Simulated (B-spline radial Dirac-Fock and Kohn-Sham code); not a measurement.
**Relativistic shifts of the levels of At⁵⁹⁺**

System: At⁵⁹⁺, [Ar] 3d8.

Both columns are ΔSCF binding energies of the configuration average from a radial finite-basis atomic code: non-relativistic Hartree-Fock with a point nucleus, and Dirac-Fock with a finite nucleus and the Coulomb interaction alone, averaged over the two j levels with weights 2j+1.

| shell | Hartree-Fock (eV) | Dirac-Fock (eV) | shift (eV) | shift (%) |
| --- | --- | --- | --- | --- |
| 1s | 89462.3 | 100145.0 | +10682.72 | +11.94 |
| 2s | 18349.1 | 21322.3 | +2973.21 | +16.20 |
| 2p | 17825.7 | 18888.4 | +1062.74 | +5.96 |
| 3s | 6957.2 | 7798.3 | +841.10 | +12.09 |
| 3p | 6718.1 | 7076.3 | +358.18 | +5.33 |
| 3d | 6312.3 | 6346.3 | +34.01 | +0.54 |

Relativity binds 1s, 2s, 2p, 3s, 3p, 3d more strongly, among those listed most of all 2s in relative terms.

Values without a named source are computed, but for edge energies of neutral atoms, which are taken from tables.
